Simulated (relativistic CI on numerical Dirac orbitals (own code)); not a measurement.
Radial Dirac CI calculation of Th⁺.

Command:

```sh
python run_levels.py task.json out
```

Input:

```
atom Th  Z=90  charge=1  electrons=89
nucleus A=232  rms_radius_fm=5.7848
hamiltonian dirac-coulomb  breit=on  qed=on  c_scale=1
orbitals kli  potential=per-configuration
slater_scale 1
correlation none
mixing on
grid step=0.0125 r_max=161.8
scf mixing=0.4 start=green max_iterations=150 tolerance=1e-10 node_fill=0.05
configurations
  [Rn] 6d 7s2
  [Rn] 6d2 7s
  [Rn] 6d3
end
```

Output:

```
SCF 1: [Rn] 6d 7s2
 iter      energy (Ha)   residual   last orbital (Ha)
    1    -26486.227231   2.11e+00     -0.47811
    2    -26507.419028   8.98e-01     -0.40726
    3    -26509.936769   3.44e-01     -0.44236
    4    -26510.246248   6.26e-02     -0.48336
    5    -26510.250064   3.71e-02     -0.48633
    6    -26510.251784   1.58e-03     -0.49060
    7    -26510.251848   8.09e-04     -0.49097
    8    -26510.251930   7.87e-05     -0.49149
    9    -26510.251922   1.24e-05     -0.49149
   10    -26510.251921   2.46e-06     -0.49151
   11    -26510.251921   4.45e-07     -0.49151
   12    -26510.251921   1.37e-07     -0.49151
   13    -26510.251921   2.34e-08     -0.49151
   14    -26510.251921   9.92e-09     -0.49151
   15    -26510.251921   4.49e-09     -0.49151
   16    -26510.251921   6.07e-11     -0.49151
SCF 2: [Rn] 6d2 7s
 iter      energy (Ha)   residual   last orbital (Ha)
    1    -26486.005116   2.11e+00     -0.47811
    2    -26507.422089   8.97e-01     -0.39889
    3    -26509.925508   3.44e-01     -0.42361
    4    -26510.234100   6.43e-02     -0.45479
    5    -26510.239257   2.77e-02     -0.45605
    6    -26510.240891   1.78e-03     -0.45679
    7    -26510.241067   3.90e-04     -0.45721
    8    -26510.241119   4.73e-05     -0.45733
    9    -26510.241118   4.59e-06     -0.45735
   10    -26510.241118   7.88e-07     -0.45736
   11    -26510.241118   3.88e-07     -0.45736
   12    -26510.241118   1.27e-08     -0.45736
      ... 4 steps not shown
SCF 3: [Rn] 6d3
 iter      energy (Ha)   residual   last orbital (Ha)
    1    -26485.733947   2.12e+00     -0.48163
    2    -26507.399672   8.97e-01     -0.33494
    3    -26509.890288   3.42e-01     -0.35233
    4    -26510.194965   6.03e-02     -0.38490
    5    -26510.199187   1.20e-02     -0.37419
    6    -26510.202858   8.46e-03     -0.37729
    7    -26510.202070   2.97e-04     -0.37621
    8    -26510.202116   9.84e-06     -0.37622
    9    -26510.202116   1.63e-05     -0.37623
   10    -26510.202118   1.51e-07     -0.37623
   11    -26510.202118   1.52e-08     -0.37623
   12    -26510.202118   2.90e-09     -0.37623
   13    -26510.202118   7.80e-10     -0.37623
   14    -26510.202118   4.31e-10     -0.37623
   15    -26510.202118   6.01e-11     -0.37623
orbital energies (Ha): 5d3/2 -3.8091  5d5/2 -3.5622  6s -2.0331  6p1/2 -1.4307  6p3/2 -1.1452  6d3/2 -0.4740  6d5/2 -0.4525  7s -0.4915
configuration averages (Ha): Dirac-Coulomb, Breit, QED
  6d 7s2                      -26510.251921   34.664152   24.279897
  6d2 7s                      -26510.241118   34.663586   24.279122
  6d3                         -26510.202118   34.663060   24.278393
levels: no., configuration, term, J, E (cm-1), weight
   1 6d 7s2                 2D   3/2              0.0  0.35
   2 6d2 7s                 4F   5/2           1610.3  0.66
   3 6d2 7s                 4F   3/2           1788.4  0.66
   4 6d 7s2                 2D   5/2           3180.6  0.35
   5 6d2 7s                 4F   7/2           3480.8  0.99
   6 6d2 7s                 4F   9/2           5207.6  0.98
   7 6d3                    2P   1/2           8571.5  0.45
   8 6d3                    4F   3/2           9265.1  0.43
   9 6d2 7s                 4P   1/2           9389.1  0.83
  10 6d3                    4F   3/2           9532.6  0.52
  11 6d2 7s                 4P   3/2          10043.5  0.76
  12 6d3                    4F   5/2          10391.7  0.96
  13 6d2 7s                 4P   5/2          10720.4  0.93
  14 6d3                    4F   7/2          11424.8  0.79
lowest total energy -26451.354186 Ha
end: converged
```

Against the reference input this run has: SCF tolerance 1e-10. The reference run ends at -26451.354186 Ha with Breit and QED terms. The change (SCF tolerance 1e-10) leaves the energy and the levels as they were.

With so few configurations and no correlation, terms lie too far apart (by 10 to 50 % or more near neutrality), their order can be wrong, and levels of other configurations are missing.

Run time about 0.56 s of CPU on one thread of Neoverse-V1 (shared host).
